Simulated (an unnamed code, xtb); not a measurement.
Two isomers of C3H5BN2

Structure X is `Bc1cn[nH]c1`, a singlet and structure Y is `Bc1ccn[nH]1`, a singlet. Both are isolated molecules in the gas phase, relaxed with B3LYP-D3(BJ)/def2-SVP; the shapes shown needn't be the lowest conformers.

X (Å):

```yaml
atoms:
  - { symbol: C, position_ang: [-1.8545, 0.4763, -0.5914] }
  - { symbol: C, position_ang: [-2.7473, 1.0291, 0.3891] }
  - { symbol: C, position_ang: [-1.6034, -0.8072, -0.0819] }
  - { symbol: B, position_ang: [-1.3031, 1.0949, -1.8650] }
  - { symbol: N, position_ang: [-3.0096, 0.1895, 1.3745] }
  - { symbol: N, position_ang: [-2.2997, -0.9221, 1.0627] }
  - { symbol: H, position_ang: [-0.5532, 0.4645, -2.5729] }
  - { symbol: H, position_ang: [-1.6074, 2.2196, -2.1825] }
  - { symbol: H, position_ang: [-3.1974, 2.0222, 0.3861] }
  - { symbol: H, position_ang: [-2.3430, -1.7213, 1.6852] }
  - { symbol: H, position_ang: [-0.9837, -1.6152, -0.4672] }
```

Y (Å):

```xyz
11

C    -1.8739    0.4589   -0.5977
C    -1.6040    0.5546    0.7798
C    -2.1024   -0.6266    1.3508
B    -1.5969    1.3918   -1.7638
N    -2.6493   -1.4196    0.4143
N    -2.5036   -0.7623   -0.7199
H    -1.9339    1.0776   -2.8809
H    -1.0423    2.4438   -1.5758
H    -1.1084    1.3854    1.2766
H    -2.0947   -0.9462    2.3920
H    -2.8471   -1.1716   -1.5827
```

Question: Which of the two would you expect CCSD(T)/def2-SVP + ΔMP2/def2-TZVPP electronic energies to favour?

Answer: Too close to call at this level: CCSD(T)/def2-SVP + ΔMP2/def2-TZVPP gives E(Y) − E(X) = −0.20 kcal/mol.

Level by level:

| level | geometry | E(Y) − E(X) (kcal/mol) | departure from the last row (kcal/mol) | job, with rough time for the two |
| --- | --- | --- | --- | --- |
| GFN2-xTB | GFN2-xTB | −2.07 | −1.87 | optimisation |
| HF/STO-3G | GFN2-xTB | −0.18 | +0.03 | single point, 1.2 s |
| r2SCAN-D4/def2-SVP | GFN2-xTB | −1.40 | −1.20 | single point, 7.2 s |
| B3LYP-D3(BJ)/def2-SVP | B3LYP-D3(BJ)/def2-SVP | −0.99 | −0.79 | optimisation, 68 s |
| HF/def2-SVP | B3LYP-D3(BJ)/def2-SVP | +2.35 | +2.55 | part of the CCSD(T) run |
| MP2/def2-SVP | B3LYP-D3(BJ)/def2-SVP | −1.46 | −1.25 | part of the CCSD(T) run |
| CCSD(T)/def2-SVP | B3LYP-D3(BJ)/def2-SVP | −0.10 | +0.10 | single point |
| CCSD(T)/def2-SVP + ΔMP2/def2-TZVPP | B3LYP-D3(BJ)/def2-SVP | −0.20 |  | single point, 70 s |

As drawn, both hold the same kinds of bond in the same numbers.

The largest departure from CCSD(T)/def2-SVP + ΔMP2/def2-TZVPP is that of HF/def2-SVP, 2.55 kcal/mol. The last row adds to CCSD(T) the change of the MP2 difference between the two basis sets, here −0.10 kcal/mol.

With harmonic frequencies from B3LYP-D3(BJ)/def2-SVP (ideal gas, rigid rotor, one conformer each, 298.15 K, 1 atm): on the last row, ΔE + ΔZPE = −0.17, ΔH = −0.19, ΔG = −0.13 kcal/mol.

The correlated steps freeze 6 core orbitals. Programs: unnamed code, xtb 6.7.1; the last row on 2 threads of Intel(R) Xeon(R) Processor @ 2.50GHz (Skylake/Cascade Lake) on a shared host.
